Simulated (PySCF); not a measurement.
Job file and geometry (Å, from GFN2-xTB) of a spin–spin coupling run on `COC1=C(F)[C@@H]1F`, C₄H₄F₂O, PySCF 2.14.0, density-fitted response routines, B3LYP/pcJ-1 indirect spin-spin coupling, non-relativistic, gas phase; density fitting, a coarse starting grid and PySCF grid level 2 are the driver's defaults:

```
{"job": {"kind": "j", "xc": "B3LYP", "basis": "pcJ-1"}, "charge": 0, "multiplicity": 1}
C      1.817790    -0.149596    -0.284412
O      0.912470     0.940806    -0.157059
C     -0.361614     0.616595    -0.083526
C     -1.625620     0.930945     0.019831
F     -2.570609     1.852672     0.104923
C     -1.343662    -0.515240    -0.004898
F     -1.414147    -1.236573     1.180342
H      2.804595     0.250750    -0.062343
H      1.802291    -0.544925    -1.303663
H      1.573902    -0.947896     0.419586
H     -1.589971    -1.194867    -0.814824
```

**Question.** Write the output of this run.

**Answer.** 
```
coarse grid: 10088 points
cycle   1  E = -429.4594816865  dE =  1.201e+00  |g| = 7.719e-01  |ddm| = 2.888e+00
cycle   2  E = -429.2912980448  dE =  1.682e-01  |g| = 1.290e+00  |ddm| = 1.322e+00
cycle   3  E = -429.5474043818  dE = -2.561e-01  |g| = 1.356e-01  |ddm| = 9.076e-01
cycle   4  E = -429.5499719370  dE = -2.568e-03  |g| = 7.992e-02  |ddm| = 1.540e-01
cycle   5  E = -429.5511707466  dE = -1.199e-03  |g| = 2.300e-02  |ddm| = 7.350e-02
cycle   6  E = -429.5512802216  dE = -1.095e-04  |g| = 4.767e-03  |ddm| = 2.113e-02
cycle   7  E = -429.5512847172  dE = -4.496e-06  |g| = 1.302e-03  |ddm| = 3.986e-03
final grid: 100736 points
cycle   8  E = -429.6216208051  dE = -1.756e-04  |g| = 7.667e-03  |ddm| = 1.502e-02
cycle   9  E = -429.6216082136  dE =  1.259e-05  |g| = 1.155e-02  |ddm| = 1.057e-02
cycle  10  E = -429.6216297443  dE = -2.153e-05  |g| = 1.171e-03  |ddm| = 6.900e-03
cycle  11  E = -429.6216299076  dE = -1.633e-07  |g| = 6.209e-04  |ddm| = 1.182e-03
cycle  12  E = -429.6216299894  dE = -8.183e-08  |g| = 1.755e-04  |ddm| = 5.211e-04
cycle  13  E = -429.6216299956  dE = -6.191e-09  |g| = 3.700e-05  |ddm| = 1.569e-04
cycle  14  E = -429.6216299959  dE = -2.734e-10  |g| = 8.779e-06  |ddm| = 3.375e-05
converged SCF energy = -429.6216299959

Indirect spin-spin couplings (Hz)
  i      j    bonds     total        FC       PSO       DSO        SD
  0 C    1 O    1     21.066    22.865    -1.689    -0.110         -
  0 C    2 C    2     -2.279    -2.024    -0.238    -0.018         -
  0 C    3 C    3      7.650     7.675     0.058    -0.084         -
  0 C    4 F    4      3.465     3.693     0.059    -0.297     0.011
  0 C    5 C    3      5.335     5.403    -0.080     0.012         -
  0 C    7 H    1    153.259   152.477     0.090     0.692         -
  0 C    8 H    1    150.016   149.165     0.121     0.730         -
  0 C    9 H    1    149.869   149.059     0.047     0.763         -
  1 O    2 C    1     36.548    31.806     4.901    -0.159         -
  1 O    3 C    2     -4.572    -7.174     2.565     0.037         -
  1 O    4 F    3     -1.627    -3.297     4.625     0.134    -3.089
  1 O    5 C    2      1.851     1.349     0.473     0.029         -
  1 O    6 F    3     -5.484    -1.949    -2.980     0.110    -0.666
  1 O    7 H    2    -14.302   -13.648    -0.714     0.060         -
  1 O    8 H    2     -3.279    -2.725    -0.683     0.129         -
  1 O    9 H    2     -1.616    -0.989    -0.764     0.137         -
  1 O   10 H    3     -1.840    -1.901    -0.114     0.175         -
  2 C    3 C    1     80.175    81.018    -1.219     0.376         -
  2 C    4 F    2    -31.142    -9.476   -27.583    -0.353     6.270
  2 C    5 C    1     13.434    14.627    -1.504     0.311         -
  2 C    6 F    2     23.787    18.733     2.464    -0.003     2.593
  2 C    7 H    3     13.780    13.854     0.468    -0.542         -
  2 C    8 H    3      0.162     0.277    -0.075    -0.039         -
  2 C    9 H    3      4.572     4.636    -0.251     0.186         -
  2 C   10 H    2     -3.959    -3.907     0.144    -0.195         -
  3 C    4 F    1   -516.014  -500.252   -13.935     0.888    -2.714
  3 C    5 C    1     26.590    28.358    -2.087     0.319         -
  3 C    6 F    2     29.570    30.039    -2.213    -0.025     1.769
  3 C    7 H    4      1.366     1.315     0.416    -0.364         -
  3 C    8 H    4      0.172     0.190     0.214    -0.232         -
  3 C   10 H    2     -5.272    -5.186     0.127    -0.213         -
  4 F    5 C    2     10.065     9.293     1.514    -0.275    -0.467
  4 F    6 F    3     84.235    30.639    49.024    -0.902     5.473
  4 F    7 H    5     -0.671    -0.251     0.691    -1.034    -0.078
  4 F    8 H    5      0.340     0.594     0.808    -0.939    -0.124
  4 F   10 H    3     -1.189    -1.012     1.314    -1.322    -0.169
  5 C    6 F    1   -320.298  -346.736    10.143     0.841    15.454
  5 C    8 H    4     -0.209    -0.159    -0.127     0.076         -
  5 C    9 H    4     -0.325    -0.306    -0.286     0.266         -
  5 C   10 H    1    223.456   222.947    -0.732     1.241         -
  6 F    7 H    5     -0.282    -0.293     0.838    -0.872     0.044
  6 F    8 H    5      1.795     1.609     0.816    -0.536    -0.094
  6 F    9 H    5      2.036     2.147    -0.964     0.925    -0.072
  6 F   10 H    2    119.488   118.439     5.301    -1.088    -3.164
  7 H    8 H    2    -11.873   -11.849     2.685    -2.709         -
  7 H    9 H    2    -12.640   -12.608     2.605    -2.638         -
  7 H   10 H    5     -0.157    -0.065     1.168    -1.260         -
  8 H    9 H    2    -10.033   -10.052     2.498    -2.479         -
  8 H   10 H    5      0.186     0.196    -0.484     0.474         -
```

Size and cost of the density-fitted run: 229 basis functions, 28 s wall time on 1 thread of an x86-64 server CPU, shared host.
